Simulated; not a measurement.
The numbers below are computed, except where a source is named.
Exchange energies: the exact (Fock) value of the Kohn-Sham orbitals and density-functional approximations, in hartree. Species: Ag [Kr] 4d10 5s1; Ac48+ [Kr] 4d5. Code: a radial shooting solver on a logarithmic mesh with Libxc functionals. Model: non-relativistic Kohn-Sham, exchange-only PBE, spin-polarised, spherical densities, point nucleus. Every spin shell is full or empty, so the densities are truly spherical. Functionals are evaluated on that one density, not self-consistently.

functional        Ag     Ac48+
exact       -143.808  -315.290
LDA          -136.73   -301.02
B88          -143.92   -315.47
PBE          -143.27   -314.01
RPBE         -143.56   -314.64
B86b         -143.89   -315.26
G96          -144.37   -316.69
SCAN         -144.12   -315.49
TASK         -140.57   -308.99

Time and hardware: of two timed runs behind this, the shorter took 0.25 s of wall time and the longer 0.34 s, on one thread (processor not recorded).
